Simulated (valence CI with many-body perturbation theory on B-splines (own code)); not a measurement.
## Valence orbitals of Bh²⁶⁺

Calculated by configuration interaction combined with many-body perturbation theory (CI+MBPT): three valence electrons over a frozen Dirac-Fock core [Xe] 4f14 5d10, a basis of 7 s, 7 p, 7 d, 7 f, 4 g, 2 h functions for each j, with the one-electron correlation potential Σ1, the two-electron term Σ2, the three-electron term Σ3, Breit, model QED; selected CI, second order for the rest, scaled by the run's own slope (own B-spline code, finite nucleus).

No measured spectrum was set against this ion. As an estimate, large intervals hold to a few tenths of a per cent, small ones and those within an open d or f shell to about a per cent. Excitations out of the core, of the other parity, are not computed and may begin above about 142 eV (a cautious bound); beyond it only levels of the ground parity were kept, without lifetimes. The start configuration was taken from a lighter ion of the sequence.

These are the spectroscopic orbitals of the CI (the correlating ones are not listed), shaped by the core and the other valence electrons. h is the expectation value of the core's Dirac-Fock operator, without the valence repulsion; Σ1 is computed up to l = 3 at one energy for each symmetry, that of its lowest orbital but kept below the first core excitation, so for empty shells it is not the orbital's own correlation shift; Breit and QED include the response of the core.

```tsv
Orbital	h (hartree)	Σ1 (cm⁻¹)	Breit (cm⁻¹)	QED (cm⁻¹)	⟨r⟩ (bohr)
6s1/2	-26.01	-26927	5419	4551	0.8730
7s1/2	-16.441	-8944	2712	2243	1.371
8s1/2	-11.396	-4266	1478	1240	1.988
6p1/2	-24.365	-27750	8412	770	0.9008
7p1/2	-15.586	-9079	4140	376	1.422
8p1/2	-10.894	-4426	2289	215	2.051
6p3/2	-22.033	-23758	3278	822	1.002
7p3/2	-14.409	-8355	1709	427	1.541
8p3/2	-10.205	-4170	1200	250	2.192
6d3/2	-19.567	-17976	2487	-222	1.069
7d3/2	-13.07	-7252	1338	-114	1.643
8d3/2	-9.394	-3865	812	-68.0	2.324
6d5/2	-19.168	-16379	1485	-58.5	1.094
7d5/2	-12.856	-6789	812	-28.4	1.672
8d5/2	-9.2647	-3660	514	-16.4	2.358
5f5/2	-26.293	-24513	685	-705	0.6587
6f5/2	-16.174	-11821	483	-257	1.197
5f7/2	-26.059	-23302	-573	-515	0.6675
6f7/2	-16.065	-11677	-29.5	-181	1.206
5g7/2	-19.282		-1144	-293	0.7444
5g9/2	-19.261		-1564	-254	0.7472
```

Among the shells of the start configuration 5f1 6s2, Σ1 is largest in size for 6s1/2, where it is 0.47 % of h.

Lowest root of each symmetry, sizes in configuration state functions:

```
   J  Parity  Roots  Reference  Variational  Second order  Change by selected CI (cm⁻¹)  Change by second order (cm⁻¹)
 1/2    even      9         63         5947          7665                         -4482                             -1
 3/2    even     16        114        10164         15780                         -2420                             -1
 5/2    even     18        146        12840         23135                         -2655                             -1
 7/2    even     17        148        12928         18959                         -1776                              0
 9/2    even     14        127        11809         19296                         -2023                             -1
11/2    even      9         91         8814         15153                         -1698                             -1
13/2    even      5         60         6017         14931                         -2073                             -1
15/2    even      2         32         3904          7103                         -3249                             -2
 1/2     odd     13         58         5949          8226                         -4547                             -1
 3/2     odd     24        102        10287         17385                         -3827                             -1
 5/2     odd     29        119        12697         19297                         -2234                             -1
 7/2     odd     30        119        13612         23882                         -2592                             -1
 9/2     odd     24        102        11557         18510                         -2374                              0
11/2     odd     17         77         9359         20504                         -2041                              0
13/2     odd      9         47         6252         12701                         -2465                              0
15/2     odd      6         25         4531          9783                         -2742                              0
17/2     odd      2          8         2278          4712                         -3092                             -1
```

The run behind this took 2 min of wall time on one thread of Intel Xeon at 2.3 GHz. The host was shared, so the time is rough.
